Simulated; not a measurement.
A saddle search, step by step

CH6ClFSi, singlet, BLYP-D4/STO-3G. Settings; a guess of the unstable mode was typed too, and convergence needs a confirmed negative curvature besides the force tolerance:

```yaml
hamiltonian: {xc: {name: BLYP}, dispersion: d4}
saddle:
  f_tol: 0.1
  max_steps: 40
```

Start:

| atom | x (Å) | y (Å) | z (Å) |
| --- | --- | --- | --- |
| Si1 | -0.4609 | -0.8720 | -0.1670 |
| C2 | 0.4461 | 0.9679 | 0.0981 |
| H3 | 0.4586 | -1.8543 | -0.8337 |
| H4 | -1.7906 | -1.1294 | 0.5422 |
| Cl5 | -1.4772 | -0.1695 | -2.0833 |
| H6 | 0.5476 | -0.0064 | 0.8956 |
| F7 | 0.5014 | -1.0405 | 1.4212 |
| H8 | 1.1803 | 1.3901 | 0.8720 |
| H9 | -0.4010 | 1.6231 | 0.0105 |
| H10 | 0.9340 | 1.0253 | -0.8471 |

```
step  energy less the last (meV)  largest force component (eV/Å)
   1                       913.0                           3.554
   2                       538.4                           2.379
   3                       259.8                           1.346
   4                        89.2                           0.769
   5                        62.9                           0.248
   6                        56.8                           0.078
   7                        52.9                           0.031
   8                        37.1                           0.253
   9                        73.2                           0.985
  10                        23.6                           0.176
  11                        16.1                           0.115
  12                         6.7                           0.154
  13                         2.4                           0.117
  14                         1.7                           0.111
  15                         0.5                           0.030
  16                         0.0                           0.018
```

Step 13, positions (Å) and forces (eV/Å):

```tsv
atom	x	y	z	Fx	Fy	Fz
Si1	-0.554	-0.941	-0.179	-0.021	-0.067	0.030
C2	0.567	1.007	0.034	0.117	0.099	0.080
H3	0.492	-1.707	-0.845	-0.007	-0.031	0.002
H4	-1.621	-1.851	0.255	0.054	0.064	-0.022
Cl5	-1.692	0.041	-1.746	0.042	-0.022	0.074
H6	0.484	0.106	1.159	-0.010	-0.071	0.015
F7	0.054	-0.858	1.556	-0.027	0.070	-0.114
H8	1.391	1.453	0.655	-0.035	-0.066	-0.006
H9	-0.215	1.780	-0.018	-0.064	0.040	-0.043
H10	1.033	0.904	-0.963	-0.049	-0.015	-0.015
```

Step 14, positions (Å) and forces (eV/Å):

| atom | x | y | z | Fx | Fy | Fz |
| --- | --- | --- | --- | --- | --- | --- |
| Si1 | -0.547 | -0.943 | -0.180 | -0.035 | 0.035 | 0.006 |
| C2 | 0.564 | 1.014 | 0.035 | 0.044 | 0.015 | -0.005 |
| H3 | 0.491 | -1.721 | -0.846 | 0.015 | -0.008 | 0.017 |
| H4 | -1.619 | -1.837 | 0.258 | -0.019 | -0.036 | 0.012 |
| Cl5 | -1.685 | 0.037 | -1.743 | 0.001 | 0.013 | -0.019 |
| H6 | 0.488 | 0.100 | 1.155 | -0.035 | 0.011 | 0.066 |
| F7 | 0.055 | -0.856 | 1.553 | 0.029 | 0.001 | -0.057 |
| H8 | 1.389 | 1.444 | 0.667 | -0.068 | -0.006 | -0.111 |
| H9 | -0.220 | 1.788 | -0.024 | 0.030 | -0.043 | 0.056 |
| H10 | 1.022 | 0.909 | -0.966 | 0.037 | 0.018 | 0.034 |

Step 15, positions (Å) and forces (eV/Å):

```
atom       x       y       z      Fx      Fy      Fz
 Si1  -0.549  -0.943  -0.180  -0.013   0.021  -0.027
  C2   0.565   1.012   0.037   0.004   0.030  -0.013
  H3   0.485  -1.725  -0.844   0.019  -0.016  -0.001
  H4  -1.624  -1.833   0.261  -0.015  -0.017   0.009
 Cl5  -1.679   0.039  -1.749   0.006   0.000   0.007
  H6   0.489   0.102   1.156   0.007   0.000   0.012
  F7   0.064  -0.862   1.548  -0.006  -0.011   0.015
  H8   1.385   1.454   0.661   0.000  -0.008  -0.011
  H9  -0.224   1.781  -0.019   0.006  -0.005   0.003
 H10   1.027   0.910  -0.963  -0.008   0.006   0.006
```

Last step (16):

```tsv
atom	x (Å)	y (Å)	z (Å)
Si1	-0.5470	-0.9447	-0.1811
C2	0.5643	1.0136	0.0363
H3	0.4980	-1.7256	-0.8330
H4	-1.6213	-1.8405	0.2519
Cl5	-1.6703	0.0341	-1.7551
H6	0.4791	0.1065	1.1613
F7	0.0470	-0.8537	1.5537
H8	1.4099	1.4341	0.6414
H9	-0.2169	1.7921	0.0115
H10	0.9954	0.9186	-0.9783
```

The run took about 78 s on 4 CPU threads of an AMD EPYC (shared host).
